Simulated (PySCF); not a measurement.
# How methods differ on the ionisation energy of Mt⁹⁸⁺

Mt⁹⁸⁺ [Ne] 3s1 [3s1/2^1, M_J = 1/2] → Mt⁹⁹⁺ [Ne], as a difference of total energies. Computed with PySCF 2.14 in an uncontracted even-tempered set (17 s from 49 bohr⁻², ratio 2.4; 15 p from 64 bohr⁻², ratio 2.4; 4 d from 200 bohr⁻², ratio 2.6; 4 f from 300 bohr⁻², ratio 2.6), with the two-component X2C-1e Hamiltonian. Correlated levels: 1s2 frozen; the 44 highest virtual spinors dropped. "Screened" scales the spin-orbit matrix elements by Boettger's factors to mimic the two-electron term; Breit and QED terms are absent.

```tsv
method	ionisation energy (eV)
GHF (spin-free)	18941.1
GMP2 (spin-free)	18942.1
GHF (screened spin-orbit)	18931.9
GMP2 (screened spin-orbit)	18933.0
```

Breit and QED terms and the two-electron picture change are absent.

For comparison: 18900 ± 500 eV (theoretical estimate listed by NIST; NIST Atomic Spectra Database, ionization energies).
